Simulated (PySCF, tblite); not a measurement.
Isomers of [C8H11NP]+ (charge +1), one GFN2-xTB conformer each. Single-point energies are computed at PBE0/pcSseg-1 (PySCF, gas phase, no added dispersion term), electronic only.

```json
{"SMILES": "C=C[P@H+](C)c1cccnc1", "GFN2-xTB relative energy (kJ/mol)": "88.2"}
{"SMILES": "C1=CC[PH+](n2cccc2)C1", "GFN2-xTB relative energy (kJ/mol)": "0.0"}
{"SMILES": "C=C(C)[PH2+]c1cccnc1", "GFN2-xTB relative energy (kJ/mol)": "101.1"}
```

Conformers: `[CH2:1]=[CH:2][P@H+:3]([CH3:4])[c:5]1[cH:6][cH:7][cH:8][n:9][cH:10]1` (charge +1) with C1–C2–P3–C4 -122°, C2–P3–C5–C6 -61°; `[CH:1]1=[CH:2][CH2:3][PH+:4]([n:5]2[cH:6][cH:7][cH:8][cH:9]2)[CH2:10]1` (charge +1) with C3–P4–N5–C6 -55°, C1–C2–C3–P4 9°, C2–C3–P4–N5 107°, C3–P4–C10–C1 12°, C2–C1–C10–P4 -9°; `[CH2:1]=[C:2]([CH3:3])[PH2+:4][c:5]1[cH:6][cH:7][cH:8][n:9][cH:10]1` (charge +1) with C1–C2–P4–C5 -118°, C2–P4–C5–C6 71°.

Q: What does PBE0/pcSseg-1 give for the same structures?

A: 
| SMILES | PBE0/pcSseg-1 E (Eh) | PBE0/pcSseg-1 (kJ/mol) | GFN2-xTB (kJ/mol) | point group |
| --- | --- | --- | --- | --- |
| C=C[P@H+](C)c1cccnc1 | -706.67689 | 0.0 | 88.2 | C1 |
| C1=CC[PH+](n2cccc2)C1 | -706.67389 | 7.9 | 0.0 | Cs |
| C=C(C)[PH2+]c1cccnc1 | -706.66207 | 38.9 | 101.1 | C1 |

GFN2-xTB puts C1=CC[PH+](n2cccc2)C1 lowest instead; measured from each level's own lowest isomer, the values differ by up to 88.2 kJ/mol (C=C[P@H+](C)c1cccnc1: 88.2 against 0.0). Neighbours under 21 kJ/mol apart (C=C[P@H+](C)c1cccnc1 and C1=CC[PH+](n2cccc2)C1) can change places with a better method, another conformer or zero-point energy.

Q: Which frontier levels and rotational constants go with these structures?

A: 
```
               SMILES  HOMO (eV, PBE0/pcSseg-1)  LUMO (eV)       A, B, C (MHz)
 C=C[P@H+](C)c1cccnc1                    -11.24      -5.63  2164, 753.5, 597.9
C1=CC[PH+](n2cccc2)C1                    -10.58      -4.57  2806, 771.4, 736.9
 C=C(C)[PH2+]c1cccnc1                    -11.37      -5.76  2474, 655.9, 625.3
```

Q: What happens when harmonic zero-point energies from GFN2-xTB frequencies are added?

A: 
| SMILES | ZPE (kJ/mol) | electronic (kJ/mol) | with ZPE (kJ/mol) |
| --- | --- | --- | --- |
| C=C[P@H+](C)c1cccnc1 | 428.4 | 0.0 | 0.0 |
| C1=CC[PH+](n2cccc2)C1 | 435.6 | 7.9 | 15.0 |
| C=C(C)[PH2+]c1cccnc1 | 427.1 | 38.9 | 37.6 |

The zero-point energies span 8.5 kJ/mol. The order is unchanged.

Q: As an exercise, what shares would exp(−E/RT) give at 298.15 K from these electronic energies alone (no entropy, no degeneracies)?

A: RT = 2.479 kJ/mol: C=C[P@H+](C)c1cccnc1 96.0 %, C1=CC[PH+](n2cccc2)C1 4.0 %, C=C(C)[PH2+]c1cccnc1 under 0.1 %.

Run times: 3 of the runs behind this (PBE0/pcSseg-1 NMR shielding; inputs of 21 atoms) took 2.2 to 2.5 min of wall time each, on one thread (processor not recorded).
